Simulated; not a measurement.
Q: Neutral thorium: order these configurations by energy. Method: scalar-relativistic Kohn-Sham, PBEsol, spin-polarised, spherical densities, finite nucleus; Fermi nuclear charge, rms radius of each element as measured or else 0.836 A^(1/3) + 0.57 fm; computed with a radial shooting solver on a logarithmic mesh with Libxc functionals. Open shells are filled with parallel spins first. [Rn] 5f1 6d1 7s2; [Rn] 5f1 6d2 7s1; [Rn] 6d1 7s2 7p1; [Rn] 6d2 7s1 7p1; [Rn] 6d2 7s2; [Rn] 6d3 7s1.

A: From the lowest, in eV above it: [Rn] 6d2 7s2 0.000; [Rn] 6d3 7s1 0.125; [Rn] 5f1 6d1 7s2 0.292; [Rn] 5f1 6d2 7s1 1.011; [Rn] 6d2 7s1 7p1 2.224; [Rn] 6d1 7s2 7p1 2.425.

Timing: 6 timed runs behind this needed 0.23 to 2.6 s of wall time each (median 0.26 s), on one thread (processor not recorded).
